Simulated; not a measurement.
A geometry relaxed with PBE0-D3(BJ)/def2-TZVP, charge 0, multiplicity 1:

```xyz
6

F      2.1620    -0.3821     0.1789
C      1.3153     0.2451    -0.5934
Si    -0.5174     0.0342     0.0418
H     -0.7578    -0.7710     1.2720
H     -1.2201    -0.5605    -1.1257
H     -0.9820     1.4343     0.2264
```

Task: Write the SMILES and the bond lengths and angles.

Result: `F[C][SiH3]`
Bonds (Å): F1–C2 1.306, C2–Si3 1.951, Si3–H4 1.490, Si3–H5 1.487, Si3–H6 1.487. Angles (°): F1–C2–Si3 111.4, C2–Si3–H4 118.6, C2–Si3–H5 103.4, C2–Si3–H6 103.4, H4–Si3–H5 110.9, H4–Si3–H6 110.9, H5–Si3–H6 109.1.
